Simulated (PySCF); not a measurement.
Input for PySCF:
```python
from pyscf import gto, scf, dft

mol = gto.Mole()
mol.atom = '''
    S    -0.004261    0.013358    1.148053
    C     0.019290    1.290200   -0.067535
    C    -0.017288   -1.194830   -0.085886
    C     0.015705    0.730941   -1.268439
    C    -0.004656   -0.668486   -1.339947
    H     0.033109    2.310608    0.249309
    H    -0.033643   -2.228570    0.199628
    H    -0.009603   -1.242711   -2.246940
'''
mol.basis = '6-31g**'
mol.charge = 0
mol.spin = 1
mol.verbose = 4
mol.build()

mf = dft.UKS(mol)
mf.xc = 'camb3lyp'
mf.kernel()
```

Q: Predict the Mulliken (on the basis functions themselves) charges in atom order from CAMB3LYP/6-31G** run with PySCF.

A: S1 0.24, C2 -0.32, C3 -0.28, C4 0.05, C5 -0.08, H6 0.14, H7 0.14, H8 0.11

Q: Give the number of basis functions at the level CAMB3LYP/6-31G**.

A: 89

Q: What is the computed <S^2> (CAMB3LYP/6-31G**)?

A: 0.760

These values belong to the state on which the SCF converged, which isn't shown to be the lowest.

Q: Roughly what does it cost on one core?

A: very roughly 40 core-seconds.
